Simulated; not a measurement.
Ideal-gas functions of C₂H₄FSi₂, SMILES `F[SiH2]C#C[SiH2]` radical at 298.15 K and 1 bar, from a frequency run at PBE0-D4/def2-TZVP.

Molar mass 103.22 g/mol, point group Cs (symmetry number 1), electronic degeneracy 2, moments of inertia 34.521, 522.806, 545.103 u Å². Harmonic wavenumbers (cm⁻¹, unscaled): 36, 77, 104, 243, 301, 364, 458, 595, 663, 677, 736, 828, 874, 908, 927, 957, 2176, 2229, 2256, 2261, 2265.

Use S(trans) = R[1.5 ln M + 2.5 ln T − 1.1517]; rotational temperatures θ = 24.2544 K / I; S(rot) = R[ln(√π/σ · √(T³/θAθBθC)) + 1.5]; for each mode x = 1.438777 ν̃/T, S = R[x/(eˣ − 1) − ln(1 − e⁻ˣ)] and H = RT x/(eˣ − 1); 1 cm⁻¹ = 0.0119627 kJ/mol; R = 8.31446 J/(mol·K).

Problem. By hand: the entropy, in J/(mol·K).

Solution. Translation 166.7. Rotation: θ = 0.7026, 0.0464, 0.0445 K, giving 115.5. Vibration, mode by mode: 22.88, 16.59, 14.13, 7.45, 5.91, 4.62, 3.23, 1.92, 1.48, 1.40, 1.11, 0.78, 0.65, 0.57, 0.52, 0.47, 0.00, 0.00, 0.00, 0.00, 0.00, in all 83.7. Electronic 5.8. Sum 371.7 J/(mol·K).

Problem. By hand: H − E and G − E in kJ/mol, counted from the electronic energy.

Solution. Zero-point energy ½ × 19935 × 0.0119627 = 119.2; thermal vibration 12.3; translation, rotation and pV give 4 RT = 9.9. H − E = 141.4 kJ/mol, and G − E = 141.4 − 298.15 × 371.7/1000 = 30.6 kJ/mol.

Vibration gives 23 % of the entropy, 53.6 J/(mol·K) of it from the modes under 150 cm⁻¹: soft modes count most, and the harmonic formula is weakest for them.

Wall-clock times of runs on this molecule (9 atoms): PBE0-D4/def2-TZVP relaxation, 10 s; PBE0-D4/def2-TZVP vibrational analysis, 48 s. They ran on 4 threads of AMD EPYC 9R45. The hosts were shared with other jobs. The program was a development build.
